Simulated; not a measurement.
Reactions of `B[SiH2][B](O)[AlH2]`.

Gas-phase electronic energies from the program, PBE0-D4/def2-TZVP geometries. CBS: MP2 limit from def2 TZ/QZ plus the TZ coupled-cluster correction, frozen cores. This one scheme is used for every species. DFT in def2-TZVPP. For Br outer-core shells are correlated without core-valence functions, which leaves a few kJ/mol of doubt a bond. Scalar relativity is left out up to krypton. Each species was taken in one conformer, which may not be the lowest. Close contacts that the SMILES don't draw, and that count in the energies: Cl···Al 2.60 Å in `O[B]([AlH2])CCl`; Cl···B 2.25 Å in `B[SiH2][SiH](C)Cl`.

```json
{"reaction": "`B[SiH2][B](O)[AlH2]` + `N=CCCl` → `O[B]([AlH2])CCl` + `B[SiH2]C=N`", "B2PLYP (kJ/mol)": "-53", "HF/CBS(def2) (kJ/mol)": "-82", "CCSD(T)/CBS(def2) (kJ/mol)": "-54"}
{"reaction": "`B[SiH2][B](O)[AlH2]` + `OBF` → `B[SiH2]OBF` + `O[BH][AlH2]`", "B2PLYP (kJ/mol)": "-109", "HF/CBS(def2) (kJ/mol)": "-167", "CCSD(T)/CBS(def2) (kJ/mol)": "-102"}
{"reaction": "`B[SiH2][B](O)[AlH2]` + `O[SiH2][AlH2]` → `B[SiH2]BO` + `[AlH2][O][SiH2][AlH2]`", "B2PLYP (kJ/mol)": "-215", "HF/CBS(def2) (kJ/mol)": "-257", "CCSD(T)/CBS(def2) (kJ/mol)": "-206"}
{"reaction": "`B[SiH2][B](O)[AlH2]` + `ClCCl` → `B[SiH2]Cl` + `O[B]([AlH2])CCl`", "B2PLYP (kJ/mol)": "-215", "HF/CBS(def2) (kJ/mol)": "-257", "CCSD(T)/CBS(def2) (kJ/mol)": "-216"}
{"reaction": "`B[SiH2][B](O)[AlH2]` + HBr → `O[BH][AlH2]` + `B[SiH2]Br`", "B2PLYP (kJ/mol)": "-117", "HF/CBS(def2) (kJ/mol)": "-168", "CCSD(T)/CBS(def2) (kJ/mol)": "-113"}
{"reaction": "`B[SiH2][B](O)[AlH2]` + `C[Si](O)(F)Cl` → `C[Si](F)(Cl)[O][AlH2]` + `B[SiH2]BO`", "B2PLYP (kJ/mol)": "-218", "HF/CBS(def2) (kJ/mol)": "-261", "CCSD(T)/CBS(def2) (kJ/mol)": "-211"}
{"reaction": "`B[SiH2][B](O)[AlH2]` + `CCO` → `B[SiH2]OCC` + `O[BH][AlH2]`", "B2PLYP (kJ/mol)": "-110", "HF/CBS(def2) (kJ/mol)": "-162", "CCSD(T)/CBS(def2) (kJ/mol)": "-104"}
{"reaction": "`B[SiH2][B](O)[AlH2]` + NH₃ → `B[SiH2]N` + `O[BH][AlH2]`", "B2PLYP (kJ/mol)": "-65", "HF/CBS(def2) (kJ/mol)": "-116", "CCSD(T)/CBS(def2) (kJ/mol)": "-58"}
{"reaction": "`B[SiH2][B](O)[AlH2]` + `C[SiH](Cl)CCl` → `B[SiH2][SiH](C)Cl` + `O[B]([AlH2])CCl`", "B2PLYP (kJ/mol)": "-42", "HF/CBS(def2) (kJ/mol)": "-28", "CCSD(T)/CBS(def2) (kJ/mol)": "-48"}
{"reaction": "`B[SiH2][B](O)[AlH2]` + `FCCCl` → `B[SiH2]CF` + `O[B]([AlH2])CCl`", "B2PLYP (kJ/mol)": "-50", "HF/CBS(def2) (kJ/mol)": "-73", "CCSD(T)/CBS(def2) (kJ/mol)": "-50"}
```

Largest T1 diagnostic: 0.020, for `B[SiH2][B](O)[AlH2]`.

Wall times of runs on species here (2 to 14 atoms): PBE0-D4/def2-TZVPP single point (24 runs), 0.46 to 6 s each on 2 to 4 threads; PBE0-D4/def2-TZVP relaxation (24 runs), 2.4 s to 4.5 min each on 2 to 4 threads; CCSD(T)/def2-TZVPP single point (24 runs), 0.89 s to 7 min each on 2 to 4 threads, plus one NVIDIA H100 GPU for one of the runs; PBE0-D4/def2-TZVP vibrational analysis (18 runs), 3.5 s to 3.8 min each on 2 to 4 threads. They ran on various AMD EPYC, Arm Neoverse and Intel Xeon processors (where recorded). Some hosts and some GPUs were shared, so the times are rough. The program was a development build.
